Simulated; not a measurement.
Program: an electronic-structure code.

input.yaml

```yaml
crystal:
  periodic: [false, false, false]
  atoms:
    - { symbol: W, position_ang: [0.066423, 0.052737, -0.383663] }
    - { symbol: H, position_ang: [1.54083, -0.180108, 0.364339] }
    - { symbol: F, position_ang: [1.15313, 0.173749, -1.883709] }
    - { symbol: F, position_ang: [0.460013, 1.846919, 0.001198] }
    - { symbol: F, position_ang: [-1.527737, 0.436573, 0.484432] }
    - { symbol: H, position_ang: [0.141772, -1.224957, 0.691042] }
    - { symbol: F, position_ang: [-0.786765, -1.249731, -1.397829] }
    - { symbol: Cl, position_ang: [0.699845, 0.881746, 2.974283] }
    - { symbol: H, position_ang: [0.733587, 1.977673, 2.294007] }
magnetization:
  spin_polarized: true
  initial_magnetization: 1
basis:
  gaussian: { orbitals: def2-SVP }
hamiltonian:
  xc: pbe0
  dispersion: d4
neb:
  order_check: false
  images: 9
  f_tol: 0.05
  max_iterations: 8
  final_atoms:
    - { symbol: W, position_ang: [0.2758055, 0.11757701, -0.48320801] }
    - { symbol: H, position_ang: [-0.27428409, 0.95829962, 3.00220294] }
    - { symbol: F, position_ang: [1.27426953, -1.08439824, -1.46896128] }
    - { symbol: F, position_ang: [-0.11111755, 1.91663188, -0.26849867] }
    - { symbol: F, position_ang: [-1.31154502, -0.18150031, 0.41653143] }
    - { symbol: H, position_ang: [0.61884974, -1.00213268, 0.7226552] }
    - { symbol: F, position_ang: [-0.76675341, 0.01897586, -2.0217483] }
    - { symbol: Cl, position_ang: [2.32006705, 0.80149079, 0.28707827] }
    - { symbol: H, position_ang: [0.45580625, 1.16965706, 2.95804843] }
  initial_path:
    images:
      - { positions_ang: [[0.066423, 0.052737, -0.383663], [1.54083, -0.180108, 0.364339], [1.15313, 0.173749, -1.883709], [0.460013, 1.846919, 0.001198], [-1.527737, 0.436573, 0.484432], [0.141772, -1.224957, 0.691042], [-0.786765, -1.249731, -1.397829], [0.699845, 0.881746, 2.974283], [0.733587, 1.977673, 2.294007]] }
      - { positions_ang: [[0.04221857, 0.03528351, -0.28880486], [1.34758129, -0.14792971, 0.7039971], [1.26123487, 0.17812588, -1.60075846], [0.31240913, 1.8377442, 0.03048908], [-1.58276013, 0.29631954, 0.51758795], [0.14403943, -1.32818951, 0.56035545], [-0.75279496, -1.00942816, -1.45262106], [0.8901553, 1.10918132, 2.46357011], [0.8190145, 1.74349392, 2.21028469]] }
      - { positions_ang: [[0.01801414, 0.01783002, -0.19394671], [1.15433258, -0.11575141, 1.04365519], [1.36933974, 0.18250275, -1.31780792], [0.16480526, 1.8285694, 0.05978016], [-1.63778327, 0.15606609, 0.55074389], [0.14630687, -1.43142202, 0.4296689], [-0.71882492, -0.76912533, -1.50741312], [1.0804656, 1.33661664, 1.95285721], [0.90444199, 1.50931485, 2.12656239]] }
      - { positions_ang: [[-0.00619029, 0.00037653, -0.09908857], [0.96108387, -0.08357312, 1.38331329], [1.47744462, 0.18687963, -1.03485737], [0.01720139, 1.81939461, 0.08907124], [-1.6928064, 0.01581263, 0.58389984], [0.1485743, -1.53465452, 0.29898236], [-0.68485488, -0.52882249, -1.56220519], [1.27077591, 1.56405197, 1.44214432], [0.98986949, 1.27513577, 2.04284008]] }
      - { positions_ang: [[-0.03039472, -0.01707696, -0.00423042], [0.76783516, -0.05139482, 1.72297139], [1.58554949, 0.1912565, -0.75190683], [-0.13040249, 1.81021981, 0.11836232], [-1.74782953, -0.12444083, 0.61705579], [0.15084173, -1.63788703, 0.16829581], [-0.65088483, -0.28851965, -1.61699725], [1.46108621, 1.79148729, 0.93143142], [1.07529698, 1.0409567, 1.95911777]] }
      - { positions_ang: [[-0.05459915, -0.03453046, 0.09062772], [0.57458646, -0.01921653, 2.06262949], [1.69365436, 0.19563338, -0.46895629], [-0.27800636, 1.80104501, 0.1476534], [-1.80285267, -0.26469429, 0.65021174], [0.15310917, -1.74111954, 0.03760926], [-0.61691479, -0.04821681, -1.67178931], [1.65139651, 2.01892261, 0.42071853], [1.16072448, 0.80677762, 1.87539547]] }
      - { positions_ang: [[0.01148178, -0.00410896, -0.02413942], [0.40481235, 0.1762867, 2.25054418], [1.60977739, -0.06037295, -0.66895729], [-0.2446286, 1.82416239, 0.06442298], [-1.70459114, -0.24805549, 0.60347568], [0.24625728, -1.59332217, 0.17461845], [-0.64688252, -0.03477828, -1.74178111], [1.78513062, 1.77543625, 0.39399048], [1.01974083, 0.87935351, 2.09192606]] }
      - { positions_ang: [[0.07756271, 0.02631253, -0.13890657], [0.23503824, 0.37178993, 2.43845887], [1.52590043, -0.31637927, -0.86895829], [-0.21125083, 1.84727976, -0.01880743], [-1.60632961, -0.2314167, 0.55673962], [0.33940539, -1.44552479, 0.31162763], [-0.67685024, -0.02133974, -1.81177291], [1.91886473, 1.53194988, 0.36726242], [0.87875719, 0.9519294, 2.30845665]] }
      - { positions_ang: [[0.14364364, 0.05673402, -0.25367371], [0.06526413, 0.56729316, 2.62637356], [1.44202346, -0.57238559, -1.06895929], [-0.17787307, 1.87039713, -0.10203785], [-1.50806808, -0.2147779, 0.51000355], [0.43255351, -1.29772742, 0.44863682], [-0.70681796, -0.00790121, -1.8817647], [2.05259883, 1.28846352, 0.34053437], [0.73777354, 1.02450529, 2.52498724]] }
      - { positions_ang: [[0.20972457, 0.08715552, -0.36844086], [-0.10450998, 0.76279639, 2.81428825], [1.3581465, -0.82839192, -1.26896028], [-0.14449531, 1.89351451, -0.18526826], [-1.40980655, -0.19813911, 0.46326749], [0.52570162, -1.14993005, 0.58564601], [-0.73678569, 0.00553732, -1.9517565], [2.18633294, 1.04497716, 0.31380632], [0.59678989, 1.09708117, 2.74151784]] }
      - { positions_ang: [[0.2758055, 0.11757701, -0.48320801], [-0.27428409, 0.95829962, 3.00220294], [1.27426953, -1.08439824, -1.46896128], [-0.11111755, 1.91663188, -0.26849867], [-1.31154502, -0.18150031, 0.41653143], [0.61884974, -1.00213268, 0.7226552], [-0.76675341, 0.01897586, -2.0217483], [2.32006705, 0.80149079, 0.28707827], [0.45580625, 1.16965706, 2.95804843]] }
```

Launched with:

```bash
$ dft run input.yaml --threads 4 --pin off --max-ram 5120MiB --backend cpu --events-out ev --progress --plain --runs-dir out
```

Question: What happens when this is run?

Answer: The input was rejected before any iteration.

```
Error: a molecule whose nuclei and cores have a total charge of 70 cannot have a net charge of 0 together with 1 unpaired electrons
```

The PBE0-D4/def2-SVP path search behind this (9 atoms in its input) lasted 0.04 s of wall time on 4 threads of AMD EPYC 7R13 (Zen 3). The host was shared, and the program was a development build.
